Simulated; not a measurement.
Calculated with an electronic-structure code (gas phase, PBE0-D4/def2-TZVP geometries, no zero-point term in ΔE). CCSD(T)/CBS adds triple-zeta CCSD(T) − MP2 to the extrapolated MP2 energy (def2 sets, frozen cores). This one scheme is used for every species. Functionals use def2-TZVPP. def2 core potentials past Kr. For Sb outer-core shells are correlated without core-valence functions, which leaves a few kJ/mol of doubt a bond.

Reaction (formal exchange of groups at the Si–Cl bond): `C[SiH](Cl)[SbH2]` + SiH₄ → `C[SiH]([SiH3])[SbH2]` + HCl

```json
{"level": "BLYP", "ΔE (kJ/mol)": "97.0"}
{"level": "SCS-MP2/def2-QZVPP", "ΔE (kJ/mol)": "103.4"}
```

(1) What does CCSD(T)/CBS give? (An estimate is asked.)

Largest T1 diagnostic among the species: 0.013.

Answers

(1) The calculation gave: +93.5 kJ/mol. The listed levels differ from it by 3.5, 9.9 kJ/mol.

In def2-TZVPP, CCSD(T) changes the Hartree–Fock value by −24.0 kJ/mol (the triples alone add −2.5 kJ/mol) and MP2 changes it by −15.1 kJ/mol. From BLYP to BHLYP (50 % exact exchange), in def2-TZVPP and without D4, ΔE moves by +8.5 kJ/mol.

CCSD(T)/CBS has its own doubt, a few kJ/mol and more with outer-core shells, so smaller differences from it don't rank the levels.

Wall times of runs on species here (2 to 13 atoms): PBE0-D4/def2-TZVPP single point (4 runs), 0.2 to 8 s each; CCSD(T)/def2-TZVPP single point (4 runs), 0.25 s to 10 min each. They ran on 2 to 4 threads of Arm Neoverse N1 or Arm Neoverse V1 (where recorded). Some hosts were shared, and the program was a development build.
